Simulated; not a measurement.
Gas-phase electronic energies from the program, PBE0-D4/def2-TZVP geometries. CBS: MP2 limit from def2 TZ/QZ plus the TZ coupled-cluster correction, frozen cores. Functionals use def2-TZVPP. B3LYP here is the variant with VWN-RPA as its local correlation; programs differ in this. One conformer a species, not always the lowest.

Consider the ligand exchange at the Si–C bond: `C[SiH2]C[S][AlH2]` + `BNC` → `BN(C)[SiH2]C` + `C[S][AlH2]`.

```json
{"level": "r2SCAN-D4", "ΔE (kcal/mol)": "-16.2", "difference from CCSD(T)/CBS": "0.8"}
{"level": "ωB97M-V", "ΔE (kcal/mol)": "-16.2", "difference from CCSD(T)/CBS": "0.8"}
{"level": "B3LYP", "ΔE (kcal/mol)": "-18.2", "difference from CCSD(T)/CBS": "-1.2"}
{"level": "HF/def2-TZVPP", "ΔE (kcal/mol)": "-21.5", "difference from CCSD(T)/CBS": "-4.5"}
{"level": "CCSD/def2-TZVPP", "ΔE (kcal/mol)": "-17.8", "difference from CCSD(T)/CBS": "-0.8"}
{"level": "CCSD(T)/def2-TZVPP", "ΔE (kcal/mol)": "-17.2", "difference from CCSD(T)/CBS": "-0.2"}
{"level": "MP2/def2-QZVPP", "ΔE (kcal/mol)": "-16.7", "difference from CCSD(T)/CBS": "0.3"}
{"level": "SCS-MP2/def2-QZVPP", "ΔE (kcal/mol)": "-17.9", "difference from CCSD(T)/CBS": "-0.9"}
{"level": "HF/CBS(def2)", "ΔE (kcal/mol)": "-21.7", "difference from CCSD(T)/CBS": "-4.7"}
{"level": "CCSD/CBS(def2)", "ΔE (kcal/mol)": "-17.6", "difference from CCSD(T)/CBS": "-0.6"}
{"level": "CCSD(T)/CBS", "ΔE (kcal/mol)": "-17.0", "difference from CCSD(T)/CBS": "0"}
```

Largest T1 diagnostic among the species: 0.012.

In def2-TZVPP, CCSD(T) changes the Hartree–Fock value by +4.3 kcal/mol (the triples alone add +0.6 kcal/mol) and MP2 changes it by +4.7 kcal/mol.

CCSD(T)/CBS has its own doubt, a few kJ/mol and more with outer-core shells, so smaller differences from it don't rank the levels.

Wall-clock times of runs on species here (8 to 15 atoms): PBE0-D4/def2-TZVPP single point (4 runs), 0.85 to 6 s each on 2 to 4 threads; B97M-V/def2-TZVPP single point (3 runs), 2.5 to 11 s each on 2 to 4 threads; MP2/def2-QZVPP single point (4 runs), 4.6 to 48 s each on 2 to 4 threads; CCSD(T)/def2-TZVPP single point (4 runs), 3.2 s to 18 min each on 2 to 4 threads, plus one NVIDIA H100 GPU for one of the runs. They ran on various AMD EPYC and Arm Neoverse processors (where recorded). Some hosts and some GPUs were shared, so the times are rough. The program was a development build.
